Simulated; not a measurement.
`[CH3][InH-]([CH3])[OH+][SiH3]`. Charge 0, multiplicity 1. In takes the def2 core potential.

```tsv
atom	x (Å)	y (Å)	z (Å)
C1	-0.050	-0.985	-2.327
In2	1.070	-0.718	-0.497
C3	0.344	-1.588	1.352
O4	0.268	1.562	0.047
Si5	-1.043	1.944	1.010
H6	-1.121	-1.031	-2.123
H7	0.239	-1.917	-2.818
H8	0.142	-0.165	-3.021
H9	2.702	-0.099	-0.554
H10	0.721	-2.609	1.458
H11	-0.747	-1.635	1.370
H12	0.688	-1.019	2.218
H13	1.040	2.132	0.082
H14	-0.682	1.849	2.445
H15	-2.079	0.953	0.653
H16	-1.492	3.326	0.705
```

List the harmonic frequencies (cm⁻¹, unscaled) at PBE0-D4/def2-TZVP. (Estimate.)

The calculation gave: 26, 40, 55, 66, 89, 100, 111, 118, 184, 274, 435, 457, 489, 515, 631, 693, 701, 704, 714, 730, 843, 933, 943, 970, 977, 1187, 1190, 1449, 1451, 1454, 1456, 1731, 2235, 2243, 2280, 3046, 3050, 3129, 3134, 3138, 3145, 3893.

Is this a minimum?

Yes, all 42 modes are real.

Give the ideal-gas thermochemistry at 298.15 K and 1 bar (rigid rotor, harmonic oscillator; point group C1, symmetry number 1).

Zero-point energy 305.1 kJ/mol; H(298) − E = 339.4 kJ/mol; entropy 476.8 J/(mol·K), of which translation 174.6, rotation 121.4, vibration 180.8; G(298) − E = 197.3 kJ/mol. Modes under 100 cm⁻¹ are hindered rotations or soft bends, so the harmonic entropy is rough.

And at 400, 500, 600, 800 and 1000 K?


```csv
T (K),H − E (kJ/mol),S (J/mol/K),G − E (kJ/mol)
400,358.3,531.0,145.9
500,379.5,578.2,90.4
600,402.8,620.6,30.4
800,454.5,694.8,-101.4
1000,511.4,758.2,-246.8
```

Rotational constants (cm⁻¹)?

0.1016, 0.03623, 0.03181.

Wall-clock times of runs on this molecule (16 atoms): PBE0-D4/def2-TZVP relaxation, 94 s; PBE0-D4/def2-TZVP vibrational analysis, 7.9 min. They ran on 4 threads of Arm Neoverse V2. The hosts were shared with other jobs. The program was a development build.
